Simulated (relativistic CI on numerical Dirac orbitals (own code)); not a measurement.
Radial Dirac CI calculation of Db³⁺.

Command:

```sh
python run_levels.py task.json out
```

Input:

```
atom Db  Z=105  charge=3  electrons=102
nucleus A=268  rms_radius_fm=5.9599
hamiltonian dirac-coulomb  breit=on  qed=on  c_scale=1
orbitals kli  potential=per-configuration
slater_scale 5
correlation none
mixing on
grid step=0.0125 r_max=64.9
scf mixing=0.4 start=green max_iterations=84 tolerance=2e-08 node_fill=0.05
configurations
  [Rn] 5f14 6d2
end
```

Output:

```
SCF 1: [Rn] 5f14 6d2
 iter      energy (Ha)   residual   last orbital (Ha)
    1    -39609.603996   3.70e+00     -2.90204
    2    -39689.050684   1.41e+00     -1.53873
    3    -39695.429290   4.73e-01     -1.21410
    4    -39696.267426   2.57e-01     -1.20618
    5    -39696.454721   6.07e-02     -1.15993
    6    -39696.450138   2.55e-02     -1.14371
    7    -39696.457185   4.82e-03     -1.14825
    8    -39696.458767   1.70e-03     -1.14999
    9    -39696.458472   2.60e-04     -1.14955
   10    -39696.458418   3.01e-06     -1.14948
   11    -39696.458417   1.01e-06     -1.14948
   12    -39696.458417   4.38e-08     -1.14948
   13    -39696.458417   2.34e-09     -1.14948
orbital energies (Ha): 5d5/2 -7.5035  5f5/2 -2.0984  5f7/2 -1.9777  6s -4.2310  6p1/2 -3.1797  6p3/2 -2.3327  6d3/2 -1.2102  6d5/2 -1.1495
configuration averages (Ha): Dirac-Coulomb, Breit, QED
  6d2                         -39696.458417   61.732900   44.441759
levels: no., configuration, term, J, E (cm-1), weight
   1 6d2                    3F   2                0.0  0.99
   2 6d2                    3F   3             6862.1  1.00
   3 6d2                    3F   4            14816.5  1.00
   4 6d2                    1D   2            50322.6  0.76
   5 6d2                    3P   0            54626.4  1.00
   6 6d2                    3P   1            56481.4  1.00
   7 6d2                    3P   2            62921.0  0.77
   8 6d2                    1G   4            75712.9  1.00
   9 6d2                    1S   0           176923.3  1.00
lowest total energy -39590.469050 Ha
end: converged
```

Against the reference input this run has: Slater scale 5. The reference run ends at -39590.355501 Ha with Breit and QED terms. The iteration limit was 84 against 150. This setting is bad on purpose; its numbers may not be properties of the ion.

With so few configurations and no correlation, terms lie too far apart (by 10 to 50 % or more near neutrality), their order can be wrong, and levels of other configurations are missing.
